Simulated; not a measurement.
Lu XV, 57 electrons, occupied as [Ar] 3d10 4s2 4p5 4d10 4f10 5s2 (not the ground configuration). All-electron calculation, scalar-relativistic Kohn-Sham, LDA (Slater exchange, Perdew-Wang correlation), spin-polarised, spherical densities, finite nucleus; open shells are filled with parallel spins first (spin-orbit coupling, left out, can overturn this in heavy ions); Fermi nuclear charge, rms radius 5.37 fm. Program: a radial shooting solver on a logarithmic mesh with Libxc functionals.

Normalised radial functions P(r) = r R(r), r in bohr:

r          4f up  4f down
0.002666  0.0000   0.0000
0.003977  0.0000   0.0000
0.005934  0.0000   0.0000
0.008852  0.0000   0.0000
0.01321   0.0002   0.0002
0.01954   0.0008   0.0008
0.02916   0.0035   0.0034
0.04349   0.0133   0.0133
0.06489   0.0468   0.0467
0.0968    0.1445   0.1439
0.1444    0.3748   0.3732
0.2154    0.7770   0.7731
0.3188    1.2085   1.2009
0.4756    1.3542   1.3468
0.7096    1.0289   1.0313
1.059     0.4812   0.4919
1.579     0.1079   0.1140
2.356     0.0076   0.0084

4f up: eigenvalue -307.39 eV, 0 radial nodes, <r> = 0.566 bohr, 90 % of the charge inside 0.895 bohr. 4f down: eigenvalue -301.69 eV, 0 radial nodes, <r> = 0.570 bohr, 90 % of the charge inside 0.904 bohr.

The calculation behind this needed 0.3 s (wall time) on one thread (processor not recorded).
